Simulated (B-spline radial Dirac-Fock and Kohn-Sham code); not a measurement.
## Atomic lawrencium: differential elastic cross section for positrons at 153 eV

These are calculated numbers from a B-spline atomic structure program; the model is relativistic (Dirac) partial waves in the static field of the Dirac-Fock atom, without polarisation or absorption potentials. Below a few hundred eV the neglected polarisation potential matters, most of all at small angles.

```
θ (°)  dσ/dΩ (a₀²/sr)
    0             236
  0.5             235
    1             233
    2             222
    4             187
    8             101
   12            46.6
   16            22.0
   24            7.02
   32            3.19
   45            1.30
   60           0.662
   75           0.411
   90           0.286
  105           0.218
  120           0.177
  135           0.151
  150           0.136
  165           0.128
  180           0.125
```

Question: What integrated cross sections go with this distribution?

Answer: The total elastic cross section is 29.2 a₀², the first transport cross section 4.11 a₀² and the second, weighted with (3/2) sin²θ, 7.08 a₀². The mean deflection is ⟨1 − cos θ⟩ = 0.141, and 4.0 % of the collisions scatter beyond 90°.
